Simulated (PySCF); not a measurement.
Constitutional and geometric isomers with formula CH7B3. All species are isolated molecules in the gas phase. One relaxed conformer stands for each flexible species; it need not be the lowest. Strings in code marks are SMILES.

The HOMO from two functionals at the same geometries (B3LYP-D3(BJ)/def2-TZVP), both in PySCF: PBE-D3(BJ)/def2-TZVP and B3LYP-D3(BJ)/def2-TZVP. B3LYP has the VWN-RPA correlation part, as in Gaussian. 

| species | PBE-D3(BJ)/def2-TZVP (eV) | B3LYP-D3(BJ)/def2-TZVP (eV) |
|---|---|---|
| `BBCB` | -6.85 | -7.95 |
| `BBBC` | -6.60 | -7.68 |
| `BC(B)B` | -7.96 | -9.05 |
| `BB(B)C` | -6.35 | -7.43 |

Over these rows, drawn at random from the members with no instability flagged (it was tested for open shells, ions and some series alone), PBE minus B3LYP-D3(BJ): mean +1.09 eV, from +1.08 eV to +1.10 eV.
